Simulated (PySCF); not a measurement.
Geometry (Å), X unknown:
```csv
atom,x,y,z
X1,0.01,0.00,-2.64
C2,0.03,-0.01,-0.23
N3,0.02,-0.01,0.93
C4,0.01,-0.01,2.34
H5,-1.03,-0.04,2.71
H6,0.50,0.90,2.72
H7,0.55,-0.89,2.72
H8,1.74,0.00,-2.86
H9,-0.86,1.49,-2.84
H10,-0.85,-1.50,-2.84
```

Total charge 0, multiplicity 1, PBE0-D3(BJ)/def2-SVP geometry.

GIAO shieldings of the other atoms, PBE0, x2c-TZVPall-2c with free s on X and pcSseg-1 elsewhere, two-component X2C with screened spin–orbit coupling, gas phase (PySCF).

```tsv
atoms	spin-free (ppm)	with spin–orbit (ppm)
N3	80.1	81.1
C2	21.8	27.7
C4	157.9	158.5
H5/H6/H7	27.95	27.94
H8/H9/H10	26.77	25.41
```

The difference holds spin–orbit coupling.

Q: What is X, and roughly what is its own shielding with spin–orbit coupling?

A: X is indium (In); σ = 3888 ppm at X1. The compound is In(CNMe)H3 ([H][In]([H])([H])<-[C-]#[N+]C, C₂H₆InN).

Time and hardware: of two timed runs behind this (inputs of 10 atoms), the shorter took 24 s of wall time and the longer 66 s, on one thread of Intel Xeon Platinum 8488C. The hosts were shared, so the times are rough.
